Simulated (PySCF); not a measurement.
C6H11N.
Atom-mapped SMILES: `[CH3:1][NH:2][C@@:3]1([CH3:4])[C@@H:5]2[CH2:6][C@H:7]12` (hydrogens: H8, H9, H10 on C1; H11 on N2; H12, H13, H14 on C4; H15 on C5; H16, H17 on C6; H18 on C7)

Structure used (GFN2-xTB), in Å, numbered top down from 1:
```
atom  x, y, z in Å
C1     2.102    0.571    0.729
N2     0.969    1.059   -0.033
C3    -0.095    0.099   -0.212
C4     0.277   -1.127   -1.039
C5    -1.029    0.026    0.961
C6    -2.261   -0.413    0.238
C7    -1.456    0.731   -0.290
H8     2.773    1.406    0.925
H9     1.738    0.184    1.680
H10    2.673   -0.224    0.228
H11    1.284    1.403   -0.936
H12    0.901   -0.819   -1.877
H13   -0.597   -1.627   -1.440
H14    0.837   -1.838   -0.433
H15   -0.899    0.361    1.968
H16   -2.281   -1.362   -0.281
H17   -3.211   -0.168    0.699
H18   -1.732    1.743   -0.492
```

Computed at PBE0/pcSseg-1 (PySCF, non-relativistic), with Q(14N) = 0.02044 b: N2, 14N (I = 1): χzz = -6.195 MHz, η = 0.088.

Task: Find the zero-field quadrupole resonance frequencies of 14N at N2.

Result: From ν± = (3/4)|χ|(1 ± η/3) and ν0 = |χ|η/2: ν+ 4.783 MHz, ν− 4.509 MHz, ν0 0.274 MHz (secondary amine nitrogen).

In a crystal, neighbours and librations shift these lines. Geometry: GFN2-xTB, one conformer, isolated molecule. GFN2-xTB bond lengths can be off by several hundredths of an ångström, more for odd bonds, and the gradients follow them. With so small a basis the couplings can be 20 % off.

Time and hardware: the PBE0/pcSseg-1 NMR shielding run behind this (18 atoms in its input) took 22 s on one thread of Arm Neoverse V1, with a peak memory of 0.79 GiB. The host was shared with other jobs, which can slow a run.
